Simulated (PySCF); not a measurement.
A mixed set of molecules.

All values: CAM-B3LYP/def2-SVPD (PySCF) at GFN2-xTB geometries, gas phase, one conformer each. Core orbitals are frozen in the response; Δα² is half the sum of the squared differences of the principal polarisabilities.

**Question.** Rank by mean static polarisability, lowest first.
A. `C[SiH2]CC1CSC1`
B. `CC(C)NN`
C. `O=[PH]1CC1`
D. `Cc1cpc(C#N)s1`
E. `CN[Si@@H]1C[C@H](C)S1`
F. `C#CC#C[C@@H](C#N)N=C`

**Answer.** C (7.14 Å³), B (8.44 Å³), F (14.16 Å³), E (14.77 Å³), A (15.45 Å³), D (15.68 Å³).

**Question.** Rank by HOMO–LUMO gap, lowest first.
A. `Cc1cpc(C#N)s1`
B. `O=[PH]1CC1`
C. `CCn1ncpc1Cl`
D. `C[C@@H]1CS[Si@@H](C)C1`
E. `CC(C)NN`
F. `CN[Si@@H]1C[C@H](C)S1`

**Answer.** A (6.90 eV), C (8.37 eV), E (8.55 eV), F (8.75 eV), D (8.89 eV), B (10.11 eV).

All values together:

```tsv
SMILES	formula	μ (D)	HOMO (eV)	LUMO (eV)	α (Å³)	Δα (Å³)	electrons	α per electron (Å³)
CS[Si@@H]1CCCN1	C4H11NSSi	1.14	-7.83	1.02	14.75	5.20	72	0.205
O=[PH]1CC1	C2H5OP	4.17	-8.76	1.35	7.14	1.79	40	0.179
CN[Si@@H]1C[C@H](C)S1	C4H11NSSi	2.26	-7.86	0.89	14.77	4.14	72	0.205
Cc1cpc(C#N)s1	C5H4NPS	6.17	-8.43	-1.54	15.68	10.08	72	0.218
C[SiH2]CC1CSC1	C5H12SSi	2.45	-7.59	0.98	15.45	5.49	72	0.215
C#CC#C[C@@H](C#N)N=C	C7H4N2	2.14	-9.09	-0.40	14.16	11.16	60	0.236
CCn1ncpc1Cl	C4H6ClN2P	2.09	-8.12	0.25	14.36	6.54	76	0.189
C[C@@H]1CS[Si@@H](C)C1	C5H12SSi	2.22	-7.83	1.07	15.31	3.92	72	0.213
CC(C)NN	C3H10N2	0.24	-7.06	1.49	8.44	1.58	42	0.201
```

Conformers: `[CH3:1][S:2][Si@@H:3]1[CH2:4][CH2:5][CH2:6][NH:7]1` with C1–S2–Si3–C4 -84°, S2–Si3–C4–C5 -143°, Si3–C4–C5–C6 41°, C4–C5–C6–N7 -40°, C5–C6–N7–Si3 20°; `[CH3:1][NH:2][Si@@H:3]1[CH2:4][C@H:5]([CH3:6])[S:7]1` with C1–N2–Si3–C4 -95°, N2–Si3–C4–C5 -117°, Si3–C4–C5–C6 130°, C4–C5–S7–Si3 -8°, N2–Si3–S7–C5 122°; `[CH3:1][SiH2:2][CH2:3][CH:4]1[CH2:5][S:6][CH2:7]1` with C1–Si2–C3–C4 -179°, Si2–C3–C4–C5 -67°, C3–C4–C5–S6 -136°, C4–C5–S6–C7 12°, C5–S6–C7–C4 -12°, C3–C4–C7–S6 136°; `[CH:1]#[C:2][C:3]#[C:4][C@@H:5]([C:6]#[N:7])[N:8]=[CH2:9]` with C4–C5–N8–C9 -107°; `[CH3:1][CH2:2][n:3]1[n:4][cH:5][p:6][c:7]1[Cl:8]` with C1–C2–N3–N4 96°; `[CH3:1][C@@H:2]1[CH2:3][S:4][Si@@H:5]([CH3:6])[CH2:7]1` with C1–C2–C3–S4 -179°, C2–C3–S4–Si5 36°, C3–S4–Si5–C6 -129°, S4–Si5–C7–C2 -17°; `[CH3:1][CH:2]([CH3:3])[NH:4][NH2:5]` with C1–C2–N4–N5 176°, C2–N4–N5–H -176° and -63°.

**Question.** How closely does the mean polarisability follow the number of electrons in this set?

**Answer.** The correlation coefficient is 0.96; α per electron runs from 0.179 to 0.236 Å³.

Run times: 9 timed runs behind this (TDDFT CAM-B3LYP/def2-SVPD; inputs of 9 to 19 atoms) took 22 s to 1.9 min of wall time each (median 66 s), on one thread of various Arm Neoverse processors (where recorded). Some hosts were shared with other jobs.
